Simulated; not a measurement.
**Nudged elastic band run: CH$_{3}$ClO$_{2}$Si**

Input file:

```yaml
crystal:
  periodic: [false, false, false]
  atoms:
    - { symbol: O, position_ang: [-0.0566, 1.0775, 1.5419] }
    - { symbol: Si, position_ang: [0.5032, -0.1293, 0.6436] }
    - { symbol: O, position_ang: [0.6153, 0.3814, -0.9368] }
    - { symbol: C, position_ang: [-0.2406, -0.653, -0.9043] }
    - { symbol: Cl, position_ang: [-1.988, -0.2838, -1.1689] }
    - { symbol: H, position_ang: [-0.577, 1.8044, 1.0031] }
    - { symbol: H, position_ang: [1.8519, -0.6422, 1.0817] }
    - { symbol: H, position_ang: [-0.0161, -1.612, -1.3162] }
basis:
  gaussian: { orbitals: def2-SVP }
hamiltonian:
  xc: pbe0
  dispersion: d4
neb:
  order_check: false
  images: 9
  f_tol: 0.03
  max_iterations: 60
  final_atoms:
    - { symbol: O, position_ang: [-0.0566, 1.0775, 1.5419] }
    - { symbol: Si, position_ang: [0.5032, -0.1293, 0.6436] }
    - { symbol: O, position_ang: [0.76744, -1.4513, 1.6201] }
    - { symbol: C, position_ang: [1.94487, -1.11005, 1.07164] }
    - { symbol: Cl, position_ang: [3.17691, -0.36826, 2.16322] }
    - { symbol: H, position_ang: [-0.577, 1.8044, 1.0031] }
    - { symbol: H, position_ang: [-0.41949, -0.53477, -0.4781] }
    - { symbol: H, position_ang: [2.43862, -1.69943, 0.33098] }
  initial_path:
    images:
      - { positions_ang: [[-0.0566, 1.0775, 1.5419], [0.5032, -0.1293, 0.6436], [0.6153, 0.3814, -0.9368], [-0.2406, -0.653, -0.9043], [-1.988, -0.2838, -1.1689], [-0.577, 1.8044, 1.0031], [1.8519, -0.6422, 1.0817], [-0.0161, -1.612, -1.3162]] }
      - { positions_ang: [[-0.01923267, 1.14295378, 1.47536186], [0.51080817, -0.10305389, 0.62408622], [0.64250134, 0.34910008, -0.96761252], [-0.2395899, -0.65751805, -0.90824517], [-1.97289819, -0.25405389, -1.19876871], [-0.63161088, 1.73086371, 1.11574003], [1.84163316, -0.63346781, 1.08902477], [-0.03951104, -1.63182394, -1.28548647]] }
      - { positions_ang: [[0.01813466, 1.20840756, 1.40882371], [0.51841634, -0.07680778, 0.60457244], [0.66970268, 0.31680016, -0.99842504], [-0.2385798, -0.66203611, -0.91219035], [-1.95779639, -0.22430777, -1.22863742], [-0.68622176, 1.65732742, 1.22838006], [1.83136633, -0.62473561, 1.09634954], [-0.06292207, -1.65164788, -1.25477295]] }
      - { positions_ang: [[0.05550199, 1.27386134, 1.34228557], [0.52602452, -0.05056166, 0.58505867], [0.69690403, 0.28450024, -1.02923756], [-0.23756969, -0.66655416, -0.91613552], [-1.94269458, -0.19456166, -1.25850614], [-0.74083264, 1.58379113, 1.34102009], [1.82109949, -0.61600342, 1.10367431], [-0.08633311, -1.67147181, -1.22405942]] }
      - { positions_ang: [[0.09286932, 1.33931512, 1.27574742], [0.53363269, -0.02431555, 0.56554489], [0.72410537, 0.25220032, -1.06005008], [-0.23655959, -0.67107221, -0.92008069], [-1.92759278, -0.16481555, -1.28837485], [-0.79544352, 1.51025484, 1.45366012], [1.81083266, -0.60727122, 1.11099908], [-0.10974415, -1.69129575, -1.19334589]] }
      - { positions_ang: [[0.13023665, 1.40476891, 1.20920928], [0.54124086, 0.00193056, 0.54603111], [0.75130671, 0.2199004, -1.09086261], [-0.23554949, -0.67559026, -0.92402586], [-1.91249097, -0.13506943, -1.31824356], [-0.8500544, 1.43671855, 1.56630015], [1.80056582, -0.59853903, 1.11832386], [-0.13315518, -1.71111969, -1.16263237]] }
      - { positions_ang: [[0.09286932, 1.33931512, 1.27574742], [0.53363269, -0.02431555, 0.56554489], [0.75453337, -0.11433968, -0.54867008], [0.20053441, -0.76248221, -0.52489269], [-0.89461078, -0.18170755, -0.62195085], [-0.79544352, 1.51025484, 1.45366012], [1.35655466, -0.58578522, 0.79903908], [0.38119985, -1.70878175, -0.86390989]] }
      - { positions_ang: [[0.05550199, 1.27386134, 1.34228557], [0.52602452, -0.05056166, 0.58505867], [0.75776003, -0.44857976, -0.00647756], [0.63661831, -0.84937416, -0.12575952], [0.12326942, -0.22834566, 0.07434186], [-0.74083264, 1.58379113, 1.34102009], [0.91254349, -0.57303142, 0.47975431], [0.89555489, -1.70644381, -0.56518742]] }
      - { positions_ang: [[0.01813466, 1.20840756, 1.40882371], [0.51841634, -0.07680778, 0.60457244], [0.76098668, -0.78281984, 0.53571496], [1.0727022, -0.93626611, 0.27337365], [1.14114961, -0.27498377, 0.77063458], [-0.68622176, 1.65732742, 1.22838006], [0.46853233, -0.56027761, 0.16046954], [1.40990993, -1.70410588, -0.26646495]] }
      - { positions_ang: [[-0.01923267, 1.14295378, 1.47536186], [0.51080817, -0.10305389, 0.62408622], [0.76421334, -1.11705992, 1.07790748], [1.5087861, -1.02315805, 0.67250683], [2.15902981, -0.32162189, 1.46692729], [-0.63161088, 1.73086371, 1.11574003], [0.02452116, -0.54752381, -0.15881523], [1.92426496, -1.70176794, 0.03225753]] }
      - { positions_ang: [[-0.0566, 1.0775, 1.5419], [0.5032, -0.1293, 0.6436], [0.76744, -1.4513, 1.6201], [1.94487, -1.11005, 1.07164], [3.17691, -0.36826, 2.16322], [-0.577, 1.8044, 1.0031], [-0.41949, -0.53477, -0.4781], [2.43862, -1.69943, 0.33098]] }
```

Command:

```bash
$ dft run input.yaml --threads 2 --pin off --max-ram 3072MiB --backend cpu --events-out ev --progress --plain --runs-dir out
```

Output, in part (warnings, iteration lines):

```
WARN: NEB end point (image 0): max|allowed force component| = 3.045e0 eV/Å (the criterion of neb.relax_end_points is 1.000e-2). That is over neb.f_tol: it is no minimum, so the barrier can be far off. Relax it first
WARN: NEB end point (image 10): max|allowed force component| = 3.812e0 eV/Å (the criterion of neb.relax_end_points is 1.000e-2). That is over neb.f_tol: it is no minimum, so the barrier can be far off. Relax it first
NEB iter   1: max|band force component| = 1.619e3 eV/Å  barrier→ = 909.7452 eV  barrier← = 909.6453 eV  Δτ_max = 0.2000 Å  (300 SCF iters)
NEB iter   2: max|band force component| = 7.107e2 eV/Å  barrier→ = 430.6653 eV  barrier← = 430.5654 eV  Δτ_max = 0.2000 Å  (304 SCF iters)
NEB iter   3: max|band force component| = 3.581e2 eV/Å  barrier→ = 255.5438 eV  barrier← = 255.4439 eV  Δτ_max = 0.2000 Å  (293 SCF iters)
NEB iter   4: max|band force component| = 2.354e2 eV/Å  barrier→ = 130.5750 eV  barrier← = 130.4751 eV  Δτ_max = 0.1979 Å  (303 SCF iters)
NEB iter   5: max|band force component| = 9.541e1 eV/Å  barrier→ = 62.6953 eV  barrier← = 62.5954 eV  Δτ_max = 0.2000 Å  (297 SCF iters)
NEB iter   6: max|band force component| = 4.996e1 eV/Å  barrier→ = 33.3307 eV  barrier← = 33.2308 eV  Δτ_max = 0.2000 Å  (288 SCF iters)
NEB iter   7: max|band force component| = 2.739e1 eV/Å  barrier→ = 15.7733 eV  barrier← = 15.6735 eV  Δτ_max = 0.2000 Å  (295 SCF iters)
NEB iter   8: max|band force component| = 1.245e1 eV/Å  barrier→ = 7.3656 eV  barrier← = 7.2657 eV  Δτ_max = 0.2000 Å  (288 SCF iters)
NEB iter   9: max|band force component| = 5.918e0 eV/Å  barrier→ = 3.8263 eV  barrier← = 3.7264 eV  Δτ_max = 0.2000 Å  (285 SCF iters)
NEB iter  10: max|band force component| = 3.396e0 eV/Å  barrier→ = 2.4668 eV  barrier← = 2.3669 eV  Δτ_max = 0.1982 Å  (289 SCF iters)
NEB iter  11: max|band force component| = 2.529e0 eV/Å  barrier→ = 2.1613 eV  barrier← = 2.0614 eV  Δτ_max = 0.2000 Å  (288 SCF iters)
NEB iter  12: max|band force component| = 3.209e0 eV/Å  barrier→ = 2.0428 eV  barrier← = 1.9430 eV  Δτ_max = 0.1009 Å  (280 SCF iters)
NEB iter  13: max|band force component| = 1.885e0 eV/Å  barrier→ = 1.8927 eV  barrier← = 1.7928 eV  Δτ_max = 0.1013 Å  (281 SCF iters)
NEB iter  14: max|band force component| = 1.659e0 eV/Å  barrier→ = 1.7153 eV  barrier← = 1.6154 eV  Δτ_max = 0.1006 Å  (279 SCF iters)
NEB iter  15: max|band force component| = 1.280e0 eV/Å  barrier→ = 1.4501 eV  barrier← = 1.3503 eV  Δτ_max = 0.1002 Å  (278 SCF iters)
NEB iter  16: max|band force component| = 1.241e0 eV/Å  barrier→ = 1.1184 eV  barrier← = 1.0186 eV  Δτ_max = 0.1017 Å  (279 SCF iters)
NEB iter  17: max|band force component| = 1.351e0 eV/Å  barrier→ = 1.1363 eV  barrier← = 1.0365 eV  Δτ_max = 0.1003 Å  (282 SCF iters)
NEB iter  18: max|band force component| = 1.188e0 eV/Å  barrier→ = 1.2174 eV  barrier← = 1.1175 eV  Δτ_max = 0.1000 Å  (278 SCF iters)
NEB iter  19: max|band force component| = 1.196e0 eV/Å  barrier→ = 1.1992 eV  barrier← = 1.0993 eV  Δτ_max = 0.1994 Å  (275 SCF iters)
NEB iter  20: max|band force component| = 2.142e0 eV/Å  barrier→ = 1.1543 eV  barrier← = 1.0544 eV  Δτ_max = 0.1018 Å  (283 SCF iters)
NEB iter  21: max|band force component| = 2.459e0 eV/Å  barrier→ = 0.9222 eV  barrier← = 0.8223 eV  Δτ_max = 0.1009 Å  (275 SCF iters)
NEB iter  22: max|band force component| = 2.803e0 eV/Å  barrier→ = 0.9593 eV  barrier← = 0.8595 eV  Δτ_max = 0.1008 Å  (281 SCF iters)
NEB iter  23: max|band force component| = 2.429e0 eV/Å  barrier→ = 0.8680 eV  barrier← = 0.7682 eV  Δτ_max = 0.2000 Å  (281 SCF iters)
NEB iter  24: max|band force component| = 2.628e0 eV/Å  barrier→ = 0.5321 eV  barrier← = 0.4322 eV  Δτ_max = 0.1004 Å  (291 SCF iters)
NEB iter  25: max|band force component| = 2.231e0 eV/Å  barrier→ = 0.3055 eV  barrier← = 0.2057 eV  Δτ_max = 0.2000 Å  (283 SCF iters)
NEB iter  26: max|band force component| = 4.225e0 eV/Å  barrier→ = 0.0999 eV  barrier← = 0.0000 eV  Δτ_max = 0.1003 Å  (290 SCF iters)
NEB iter  27: max|band force component| = 1.499e0 eV/Å  barrier→ = 0.0999 eV  barrier← = 0.0000 eV  Δτ_max = 0.2000 Å  (283 SCF iters)
NEB iter  28: max|band force component| = 5.016e0 eV/Å  barrier→ = 0.0999 eV  barrier← = 0.0000 eV  Δτ_max = 0.1007 Å  (290 SCF iters)
NEB iter  29: max|band force component| = 1.385e0 eV/Å  barrier→ = 0.1386 eV  barrier← = 0.0388 eV  Δτ_max = 0.2000 Å  (284 SCF iters)
NEB iter  30: max|band force component| = 1.821e0 eV/Å  barrier→ = 0.2768 eV  barrier← = 0.1770 eV  Δτ_max = 0.1010 Å  (295 SCF iters)
NEB iter  31: max|band force component| = 2.510e0 eV/Å  barrier→ = 0.3409 eV  barrier← = 0.2410 eV  Δτ_max = 0.0508 Å  (281 SCF iters)
NEB iter  32: max|band force component| = 1.525e0 eV/Å  barrier→ = 0.3372 eV  barrier← = 0.2374 eV  Δτ_max = 0.0251 Å  (281 SCF iters)
NEB iter  33: max|band force component| = 1.721e0 eV/Å  barrier→ = 0.3569 eV  barrier← = 0.2570 eV  Δτ_max = 0.0125 Å  (278 SCF iters)
NEB iter  34: max|band force component| = 1.453e0 eV/Å  barrier→ = 0.3637 eV  barrier← = 0.2638 eV  Δτ_max = 0.0251 Å  (279 SCF iters)
NEB iter  35: max|band force component| = 1.358e0 eV/Å  barrier→ = 0.3829 eV  barrier← = 0.2830 eV  Δτ_max = 0.0251 Å  (277 SCF iters)
NEB iter  36: max|band force component| = 1.886e0 eV/Å  barrier→ = 0.4112 eV  barrier← = 0.3113 eV  Δτ_max = 0.0125 Å  (278 SCF iters)
NEB iter  37: max|band force component| = 1.272e0 eV/Å  barrier→ = 0.4196 eV  barrier← = 0.3197 eV  Δτ_max = 0.0251 Å  (273 SCF iters)
NEB iter  38: max|band force component| = 1.161e0 eV/Å  barrier→ = 0.4274 eV  barrier← = 0.3275 eV  Δτ_max = 0.0505 Å  (273 SCF iters)
NEB iter  39: max|band force component| = 1.543e0 eV/Å  barrier→ = 0.4314 eV  barrier← = 0.3315 eV  Δτ_max = 0.0251 Å  (278 SCF iters)
NEB iter  40: max|band force component| = 1.106e0 eV/Å  barrier→ = 0.4502 eV  barrier← = 0.3504 eV  Δτ_max = 0.0500 Å  (274 SCF iters)
NEB iter  41: max|band force component| = 1.052e0 eV/Å  barrier→ = 0.4800 eV  barrier← = 0.3802 eV  Δτ_max = 0.0251 Å  (275 SCF iters)
NEB iter  42: max|band force component| = 9.207e-1 eV/Å  barrier→ = 0.5835 eV  barrier← = 0.4837 eV  Δτ_max = 0.0502 Å  (276 SCF iters)
NEB iter  43: max|band force component| = 1.994e0 eV/Å  barrier→ = 0.7201 eV  barrier← = 0.6202 eV  Δτ_max = 0.0252 Å  (276 SCF iters)
NEB iter  44: max|band force component| = 1.153e0 eV/Å  barrier→ = 0.7960 eV  barrier← = 0.6961 eV  Δτ_max = 0.0504 Å  (277 SCF iters)
NEB iter  45: max|band force component| = 7.648e-1 eV/Å  barrier→ = 1.0355 eV  barrier← = 0.9357 eV  Δτ_max = 0.1006 Å  (280 SCF iters)
NEB iter  46: max|band force component| = 4.063e0 eV/Å  barrier→ = 1.3560 eV  barrier← = 1.2561 eV  Δτ_max = 0.0504 Å  (281 SCF iters)
NEB iter  47: max|band force component| = 1.076e0 eV/Å  barrier→ = 1.4278 eV  barrier← = 1.3279 eV  Δτ_max = 0.1009 Å  (280 SCF iters)
NEB iter  48: max|band force component| = 3.141e0 eV/Å  barrier→ = 1.1579 eV  barrier← = 1.0580 eV  Δτ_max = 0.0508 Å  (270 SCF iters)
NEB iter  49: max|band force component| = 1.058e0 eV/Å  barrier→ = 1.1232 eV  barrier← = 1.0233 eV  Δτ_max = 0.1012 Å  (276 SCF iters)
NEB iter  50: max|band force component| = 1.615e0 eV/Å  barrier→ = 1.1802 eV  barrier← = 1.0804 eV  Δτ_max = 0.0501 Å  (278 SCF iters)
NEB iter  51: max|band force component| = 2.947e0 eV/Å  barrier→ = 1.2320 eV  barrier← = 1.1321 eV  Δτ_max = 0.0250 Å  (270 SCF iters)
NEB iter  52: max|band force component| = 1.350e0 eV/Å  barrier→ = 1.2769 eV  barrier← = 1.1770 eV  Δτ_max = 0.0500 Å  (266 SCF iters)
NEB iter  53: max|band force component| = 1.393e0 eV/Å  barrier→ = 1.3201 eV  barrier← = 1.2202 eV  Δτ_max = 0.0250 Å  (267 SCF iters)
NEB iter  54: max|band force component| = 1.574e0 eV/Å  barrier→ = 1.3471 eV  barrier← = 1.2472 eV  CI = image 7  Δτ_max = 0.0500 Å  (272 SCF iters)
NEB iter  55: max|band force component| = 1.739e0 eV/Å  barrier→ = 1.5118 eV  barrier← = 1.4120 eV  CI = image 7  Δτ_max = 0.0502 Å  (281 SCF iters)
NEB iter  56: max|band force component| = 1.744e0 eV/Å  barrier→ = 1.6513 eV  barrier← = 1.5514 eV  CI = image 7  Δτ_max = 0.0501 Å  (276 SCF iters)
NEB iter  57: max|band force component| = 1.725e0 eV/Å  barrier→ = 1.7858 eV  barrier← = 1.6860 eV  CI = image 7  Δτ_max = 0.0501 Å  (273 SCF iters)
NEB iter  58: max|band force component| = 1.738e0 eV/Å  barrier→ = 1.8962 eV  barrier← = 1.7963 eV  CI = image 7  Δτ_max = 0.0504 Å  (269 SCF iters)
NEB iter  59: max|band force component| = 1.768e0 eV/Å  barrier→ = 1.8911 eV  barrier← = 1.7913 eV  CI = image 7  Δτ_max = 0.0251 Å  (263 SCF iters)
NEB iter  60: max|band force component| = 1.854e0 eV/Å  barrier→ = 1.8372 eV  barrier← = 1.7373 eV  CI = image 7  Δτ_max = 0.0503 Å  (270 SCF iters)
Error: NEB band did not converge after 60 iterations: max|band force component| = 1.85e0 eV/Å (threshold 3.0e-2); raise `neb.max_iterations` in a new run, which can start from the last band evaluated (`neb.initial_path`, with `crystal.atoms` and `neb.final_atoms` set to its first and last images), …
```

It did not converge within its limit. The band didn't meet its force threshold, so its energies are provisional: the largest band force was still 1.85 eV/Å, and over the last iterations the top moved between 1.84 and 1.90 eV. Neighbouring images lie up to 2.4 Å apart, so the band is torn or far too coarse. The end points aren't both relaxed to the band's threshold either. Inner images lie below an end point, which means an intermediate or an end that isn't the lowest structure nearby.

Final band (atoms are numbered from 1 in the order of the input):

```json
{"image": "0", "path coordinate (Å)": "0.00", "energy (eV)": "0.00", "dihedral H6–O1–Si2–O3 (°)": "22"}
{"image": "1", "path coordinate (Å)": "2.35", "energy (eV)": "0.19", "dihedral H6–O1–Si2–O3 (°)": "-140"}
{"image": "2", "path coordinate (Å)": "4.69", "energy (eV)": "-1.19", "dihedral H6–O1–Si2–O3 (°)": "-126"}
{"image": "3", "path coordinate (Å)": "7.04", "energy (eV)": "-1.20", "dihedral H6–O1–Si2–O3 (°)": "96"}
{"image": "4", "path coordinate (Å)": "9.38", "energy (eV)": "-0.97", "dihedral H6–O1–Si2–O3 (°)": "73"}
{"image": "5", "path coordinate (Å)": "11.68", "energy (eV)": "-0.96", "dihedral H6–O1–Si2–O3 (°)": "178"}
{"image": "6", "path coordinate (Å)": "14.01", "energy (eV)": "-0.90", "dihedral H6–O1–Si2–O3 (°)": "72"}
{"image": "7", "path coordinate (Å)": "16.37", "energy (eV)": "1.84", "dihedral H6–O1–Si2–O3 (°)": "180"}
{"image": "8", "path coordinate (Å)": "18.81", "energy (eV)": "-1.73", "dihedral H6–O1–Si2–O3 (°)": "65"}
{"image": "9", "path coordinate (Å)": "21.25", "energy (eV)": "0.55", "dihedral H6–O1–Si2–O3 (°)": "36"}
{"image": "10", "path coordinate (Å)": "23.69", "energy (eV)": "0.10", "dihedral H6–O1–Si2–O3 (°)": "-158"}
```

Run time: 20 min on 2 threads of Intel(R) Xeon(R) Platinum 8259CL CPU @ 2.50GHz (Skylake/Cascade Lake) (shared host), peak memory 0.24 GiB.
